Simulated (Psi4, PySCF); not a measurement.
Psi4 was given this input:
```
memory 2 GB

molecule mol {
0 3
O     1.302600   -0.687700    0.163700
C     0.547700    0.486800   -0.073000
C    -0.893200    0.050900   -0.340100
O    -1.444800   -0.613300    0.764700
H     2.214300   -0.448100    0.349400
H     0.575200    1.144100    0.806100
H     0.935000    1.033800   -0.942600
H    -1.519600    0.925400   -0.525500
H    -0.905800   -0.597800   -1.227400
H    -0.811400   -1.294200    1.024500
}

set {
  basis 6-31g**
  reference uks
  scf_type pk
  puream true
  d_convergence 1e-8
  dft_radial_points 99
  dft_spherical_points 590
}

energy('cam-b3lyp')
print_variables()
```

Task: Write the same job for PySCF.

Result: This is not unique; one that fits is 
```python
from pyscf import gto, scf, dft

mol = gto.Mole()
mol.atom = '''
    O     1.30260000   -0.68770000    0.16370000
    C     0.54770000    0.48680000   -0.07300000
    C    -0.89320000    0.05090000   -0.34010000
    O    -1.44480000   -0.61330000    0.76470000
    H     2.21430000   -0.44810000    0.34940000
    H     0.57520000    1.14410000    0.80610000
    H     0.93500000    1.03380000   -0.94260000
    H    -1.51960000    0.92540000   -0.52550000
    H    -0.90580000   -0.59780000   -1.22740000
    H    -0.81140000   -1.29420000    1.02450000
'''
mol.basis = '6-31g**'
mol.spin = 2
mol.verbose = 4
mol.build()

mf = dft.UKS(mol)
mf.xc = 'camb3lyp'
mf.grids.atom_grid = (99, 590)
mf.grids.prune = None
mf.kernel()
```

Both were run: Psi4 gave -229.848444 Eh and PySCF -229.848444 Eh, 0.000 mEh apart.
